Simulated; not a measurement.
The numbers below are computed, except where a source is named.
Correlation energies from several functionals, in hartree. Species: Rg [Rn] 5f14 6d10 7s1; Ba [Xe] 6s2; Xe [Xe]; B2+ [He] 2s1. Level of theory: non-relativistic Kohn-Sham, r2SCAN, spin-polarised, spherical densities, point nucleus; meta-GGA in the generalised Kohn-Sham scheme (a radial shooting solver on a logarithmic mesh with Libxc functionals). Every spin shell is full or empty, so the densities are truly spherical. Functionals are evaluated on that one density, not self-consistently.

PW92: Rg -12.087; Ba -5.3547; Xe -5.1786; B2+ -0.18951
VWN5: Rg -12.133; Ba -5.3772; Xe -5.2005; B2+ -0.19044
PZ: Rg -12.104; Ba -5.3558; Xe -5.1792; B2+ -0.18869
Wigner: Rg -6.0202; Ba -2.9688; Xe -2.8819; B2+ -0.11094
PBE: Rg -7.3524; Ba -3.0097; Xe -2.9187; B2+ -0.055597
PBEsol: Rg -8.1644; Ba -3.4022; Xe -3.2967; B2+ -0.071300
P86: Rg -8.2142; Ba -3.4227; Xe -3.3098; B2+ -0.057910
PW91: Rg -7.8515; Ba -3.2496; Xe -3.1492; B2+ -0.065344
AM05: Rg -11.470; Ba -4.9942; Xe -4.8293; B2+ -0.16582
OP (B88): Rg -6.1179; Ba -2.7445; Xe -2.6663; B2+ -0.072833
TPSS: Rg -7.3457; Ba -3.0124; Xe -2.9207; B2+ -0.053715
revTPSS: Rg -7.3960; Ba -3.0502; Xe -2.9562; B2+ -0.056469
SCAN: Rg -7.3974; Ba -3.0121; Xe -2.9039; B2+ -0.052735
B95: Rg -9.1883; Ba -3.6869; Xe -3.5543; B2+ -0.068231
Tao-Mo: Rg -7.2239; Ba -2.9106; Xe -2.8200; B2+ -0.038481

Run times: 4 timed runs behind this needed 0.09 to 0.34 s of wall time each, on one thread (processor not recorded).
